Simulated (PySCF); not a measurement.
Cl (SMILES [Cl+]), charge +1, triplet.

Here is a job for PySCF.
```python
from pyscf import gto, scf, mp

mol = gto.Mole()
mol.atom = '''
    Cl    0.000000    0.000000    0.000000
'''
mol.basis = '3-21g'
mol.charge = 1
mol.spin = 2
mol.verbose = 4
mol.build()

mf = scf.UHF(mol)
mf.kernel()

pt = mp.MP2(mf, frozen=5)
pt.kernel()
print('E(MP2) = %.10f' % pt.e_tot)
mf.analyze()
```

**Question.** Estimate the total energy that MP2/3-21G in PySCF returns for this input.

**Answer.** -456.857980 Ha

**Question.** What is the computed number of basis functions (MP2/3-21G)?

**Answer.** 13

**Question.** What SCF-reference <S^2> does MP2/3-21G give?

**Answer.** 2.001

**Question.** What MP2 correlation energy does MP2/3-21G give?

**Answer.** -0.0170 Eh

**Question.** Predict the SCF-reference HOMO energy from MP2/3-21G.

**Answer.** -23.27 eV

These values belong to the state on which the SCF converged, which isn't shown to be the lowest.
